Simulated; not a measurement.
Species: Fr4+. Configuration: [Xe] 4f14 5d10 6s1 6p3 6d1 (not the ground configuration). Method: Dirac Kohn-Sham, PBEsol, spin-unpolarised, spherical densities, finite nucleus; open shells fill j = l - 1/2 first; Fermi nuclear charge, rms radius 5.6951 fm; computed with a radial shooting solver on a logarithmic mesh with Libxc functionals.

Unscreened Slater integrals over Kohn-Sham orbitals (cm^-1). Large and small components are both included. Empty in this configuration: 6d5/2.

integral          value
F0(6d3/2,6d3/2)   74986
F2(6d3/2,6d3/2)   41091
F0(6d3/2,6p3/2)   83206
F2(6d3/2,6p3/2)   42658
G1(6d3/2,6p3/2)   48704
G3(6d3/2,6p3/2)   31057
F0(6d3/2,6p1/2)   85465
G1(6d3/2,6p1/2)   40697
F0(6d3/2,6s1/2)   87599
G2(6d3/2,6s1/2)   24844
F0(6d3/2,6d5/2)   74105
F2(6d3/2,6d5/2)   40576
G2(6d3/2,6d5/2)   40511
G4(6d3/2,6d5/2)   27721
F0(6p3/2,6p3/2)   96787
F2(6p3/2,6p3/2)   53490
F0(6p3/2,6p1/2)  101100
G2(6p3/2,6p1/2)   53648
F0(6p3/2,6s1/2)  105300
G1(6p3/2,6s1/2)   64351
F0(6p3/2,6d5/2)   81866
F2(6p3/2,6d5/2)   41332
G1(6p3/2,6d5/2)   45637
G3(6p3/2,6d5/2)   29216
F0(6p1/2,6p1/2)  106400
F0(6p1/2,6s1/2)  111670
G1(6p1/2,6s1/2)   76700
F0(6p1/2,6d5/2)   83974
G3(6p1/2,6d5/2)   24265
F0(6s1/2,6s1/2)  118150
F0(6s1/2,6d5/2)   85971
G2(6s1/2,6d5/2)   22166
F0(6d5/2,6d5/2)   73267
F2(6d5/2,6d5/2)   40145
F4(6d5/2,6d5/2)   27474

Cost: the run behind this needed 0.15 s of wall time on one thread (processor not recorded).
